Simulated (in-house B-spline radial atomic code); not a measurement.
Ionisation energies along the 54-electron series, configuration [Kr] 4d10 4f8, as differences of self-consistent energies. Dirac energy differences include first-order Breit, QED and recoil terms. NIST's values go from ground level to ground level; the uncertainty of those that are theory runs from under 0.1 % in few-electron ions to several per cent in heavy many-electron ones. Computed with an all-electron radial atomic-structure program (B-spline basis): Dirac-Hartree-Fock, average of the configuration, finite nuclei.

For ions that NIST doesn't list, the configuration is carried over from the isoelectronic series.

| ion | configuration after | ionisation energy (eV) | IE/(q+1)² (eV) | Breit and QED recoil part (eV) | tabulated value (eV) | tabulated kind | computed minus tabulated (eV) |
| --- | --- | --- | --- | --- | --- | --- | --- |
| Np39+ | [Kr] 4d10 4f7 | 1773.7 | 1.1085 | -0.3022 | 1740 | tabulated theory | 34 |
| Pu40+ | [Kr] 4d10 4f7 | ? | ? | ? | ? | tabulated theory | ? |
| Am41+ | [Kr] 4d10 4f7 | 1939.3 | 1.0994 | -0.38105 | 1900 | tabulated theory | 39 |
| Cm42+ | [Kr] 4d10 4f7 | 2024.7 | 1.095 | -0.42365 | 1980 | tabulated theory | 45 |
| Bk43+ | [Kr] 4d10 4f7 | 2111.8 | 1.0908 | -0.46852 | 2050 | tabulated theory | 62 |
| Cf44+ | [Kr] 4d10 4f7 | 2200.6 | 1.0867 | -0.51567 | 2130 | tabulated theory | 71 |
| Es45+ | [Kr] 4d10 4f7 | 2291.1 | 1.0827 | -0.56513 | 2220 | tabulated theory | 71 |
| Fm46+ | [Kr] 4d10 4f7 | 2383.3 | 1.0789 | -0.61697 | 2300 | tabulated theory | 83 |
| Md47+ | [Kr] 4d10 4f7 | 2477.2 | 1.0752 | -0.6712 | 2390 | tabulated theory | 87 |
| No48+ | [Kr] 4d10 4f7 | 2572.9 | 1.0716 | -0.72788 | 2470 | tabulated theory | 103 |
| Lr49+ | [Kr] 4d10 4f7 | 2670.3 | 1.0681 | -0.7871 | 2570 | tabulated theory | 100 |
| Rf50+ | [Kr] 4d10 4f7 | 2769.3 | 1.0647 | -0.84884 | - | - | - |
| Db51+ | [Kr] 4d10 4f7 | 2870.1 | 1.0614 | -0.9132 | - | - | - |
| Sg52+ | [Kr] 4d10 4f7 | 2972.6 | 1.0582 | -0.9802 | - | - | - |
| Bh53+ | [Kr] 4d10 4f7 | 3076.7 | 1.0551 | -1.0499 | - | - | - |
| Hs54+ | [Kr] 4d10 4f7 | 3182.6 | 1.0521 | -1.1224 | - | - | - |
| Mt55+ | [Kr] 4d10 4f7 | 3290.2 | 1.0492 | -1.1977 | - | - | - |
| Ds56+ | [Kr] 4d10 4f7 | 3399.5 | 1.0463 | -1.2759 | - | - | - |
| Rg57+ | [Kr] 4d10 4f7 | 3510.5 | 1.0435 | -1.357 | - | - | - |
| Cn58+ | [Kr] 4d10 4f7 | ? | ? | ? | - | - | - |
| Fl60+ | [Kr] 4d10 4f7 | 3853.7 | 1.0357 | -1.6193 | - | - | - |
| Mc61+ | [Kr] 4d10 4f7 | ? | ? | ? | - | - | - |
| Lv62+ | [Kr] 4d10 4f7 | 4091.0 | 1.0307 | -1.8109 | - | - | - |
| Ts63+ | [Kr] 4d10 4f7 | 4212.2 | 1.0284 | -1.912 | - | - | - |
| Og64+ | [Kr] 4d10 4f7 | 4335.1 | 1.0261 | -2.0168 | - | - | - |

**Question.** Fill in the row of Pu40+.

**Answer.** ionisation energy (eV): 1855.6; IE/(q+1)² (eV): 1.1039; Breit and QED recoil part (eV): -0.34057; tabulated value (eV): 1820; computed minus tabulated (eV): 36.

**Question.** Fill in the row of Cn58+.

**Answer.** ionisation energy (eV): 3623.2; IE/(q+1)² (eV): 1.0409; Breit and QED recoil part (eV): -1.4413.

**Question.** Fill in the row of Mc61+.

**Answer.** ionisation energy (eV): 3971.5; IE/(q+1)² (eV): 1.0332; Breit and QED recoil part (eV): -1.7134.

Where a p, d or f electron is removed, the computed value is a mean over both j, so part of the spin-orbit splitting enters the gap to the tabulated one, beside averaging over terms, missing correlation and the tabulated value's own uncertainty.

Timing: 50 timed runs behind this took 0.53 to 1.5 s of wall time each (median 0.86 s), on one thread (processor not recorded).
